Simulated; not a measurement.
Values are calculated unless marked as measured or tabulated.
Ionisation of neutral plutonium, [Rn] 5f6 7s2, to Pu+, [Rn] 5f6 7s1, under several functionals. Dirac Kohn-Sham, spin-unpolarised, spherical densities, finite nucleus; open shells fill j = l - 1/2 first; a radial shooting solver on a logarithmic mesh with Libxc functionals. Known Delta-SCF values: revPBE 6.206 eV; SOGGA 6.213 eV; BLYP 6.263 eV. What does exchange-only PBE give, and what is its highest occupied eigenvalue?

Answer. 5.743 eV by Delta-SCF; the 5f5/2 eigenvalue is -1.162 eV. NIST: 6.026 eV (measured).

Beside tabulated values, note that spin-unpolarised runs miss the spin-polarisation part of the exchange energy of open shells.

Time and hardware: 12 timed runs behind this took 0.21 to 0.23 s of wall time each (median 0.22 s), on one thread (processor not recorded).
